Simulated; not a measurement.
CH3ClSi, SMILES `C[Si]Cl` (charge 0, multiplicity 1).

Z-matrix (Å, degrees):
```
C
H 1 1.0921
H 1 1.0943 2 109.19
H 1 1.0959 2 108.65 3 116.15
Si 1 1.8953 2 111.43 4 120.83
Cl 5 2.1104 1 98.41 2 176.87
```
Charge 0, multiplicity 1.

Give the natural occupations of the active orbitals, the CASSCF energy and the corrected energy for frozen-core SC-NEVPT2@CASSCF(2e,2o)/cc-pVTZ // B3LYP-D3(BJ)/def2-TZVP run with an electronic-structure code.


natural occupations: 1.91, 0.09
CASSCF energy: -788.1284 Ha
corrected energy: -788.5714 Ha
